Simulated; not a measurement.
`CC(F)[SiH2]F` + `C#[C][GeH2][SiH3]` → `CC(F)[SiH2][SiH3]` + `C#[C][GeH2][F]`  (redistribution)

Program: an electronic-structure code. Geometries: PBE0-D4/def2-TZVP. ΔE: electronic, gas phase. CBS: MP2 limit from def2 TZ/QZ plus the TZ coupled-cluster correction, frozen cores. DFT in def2-TZVPP. B3LYP here is the variant with VWN-RPA as its local correlation; programs differ in this. For Ge outer-core shells are correlated without core-valence functions, which leaves a few kJ/mol of doubt a bond. Scalar relativity is left out up to krypton. Each species was taken in one conformer, which may not be the lowest.

`CC(F)[SiH2]F`:

```xyz
11

C    -0.612    1.215    0.396
C    -0.525   -0.292    0.347
F    -0.395   -0.787    1.651
Si    0.907   -0.955   -0.692
F     2.257   -0.206   -0.267
H     0.309    1.649    0.791
H    -1.445    1.528    1.029
H    -0.776    1.616   -0.608
H    -1.461   -0.706   -0.053
H     1.091   -2.407   -0.471
H     0.650   -0.654   -2.124
```

`C#[C][GeH2][SiH3]`:

```xyz
10

C     0.992    0.907    2.419
C     0.979    0.458    1.300
Ge    0.880   -0.244   -0.465
Si   -1.412   -0.351   -1.102
H     1.013    1.303    3.408
H     1.536   -1.633   -0.459
H     1.686    0.684   -1.388
H    -2.005    1.010   -1.060
H    -2.147   -1.243   -0.169
H    -1.521   -0.890   -2.484
```

`CC(F)[SiH2][SiH3]`:

Z-matrix (Å, degrees):
```
C
C 1 1.509
H 1 1.093 2 110.6
H 1 1.093 2 110.1 3 119.5
H 1 1.092 2 111.1 3 -120.6
F 2 1.403 1 108.9 3 57.7
Si 2 1.909 1 114.5 3 178.5
H 2 1.097 1 109.9 3 -58.4
Si 7 2.339 2 110.4 1 -171.2
H 7 1.491 2 107.9 1 68.1
H 7 1.489 2 108.9 1 -49.2
H 9 1.486 7 110.7 2 66.4
H 9 1.488 7 110.1 2 -173.2
H 9 1.489 7 109.7 2 -53.9
```

`C#[C][GeH2][F]`:

```xyz
7

C     1.255   -1.034    1.196
C     0.507   -0.404    0.492
Ge   -0.664    0.622   -0.580
F    -1.103   -0.372   -1.936
H     1.917   -1.599    1.813
H    -1.960    0.937    0.168
H     0.049    1.849   -1.153
```

| level | ΔE (kJ/mol) |
| --- | --- |
| r2SCAN-D4 | 87.2 |
| B3LYP-D4 | 88.7 |
| ωB97X-V | 84.6 |
| PBE | 80.6 |
| HF/def2-TZVPP | 91.3 |
| MP2/def2-QZVPP | 96.6 |
| SCS-MP2/def2-QZVPP | 92.9 |
| HF/CBS(def2) | 91.3 |

(1) What does CCSD(T)/CBS give? (An estimate is asked.)

Largest T1 diagnostic among the species: 0.013.

## Answers

(1) The program gave: +93.8 kJ/mol. The listed levels differ from it by -6.6, -5.1, -9.2, -13.2, -2.5, 2.8, -0.9, -2.5 kJ/mol.

From PBE to PBE0 (25 % exact exchange), in def2-TZVPP and without D4, ΔE moves by +4.7 kJ/mol.

CCSD(T)/CBS has its own doubt, a few kJ/mol and more with outer-core shells, so smaller differences from it don't rank the levels.

Wall-clock times of runs on species here (7 to 14 atoms): PBE0-D4/def2-TZVPP single point (4 runs), 2.3 to 3.5 s each on 2 to 4 threads; B3LYP-D4/def2-TZVPP single point (4 runs), 3 to 6 s each on 2 to 4 threads; wB97X-V/def2-TZVPP single point (4 runs), 6 to 9 s each on 2 to 4 threads; PBE0-D4/def2-TZVP relaxation (4 runs), 16 to 42 s each on 2 to 4 threads; PBE0-D4/def2-TZVP vibrational analysis, 82 s on 2 threads; CCSD(T)/def2-TZVPP single point (4 runs), 62 s to 12 min each on 2 to 4 threads. They ran on Arm Neoverse V1 or Arm Neoverse V2 (where recorded). Some hosts were shared, and the program was a development build.
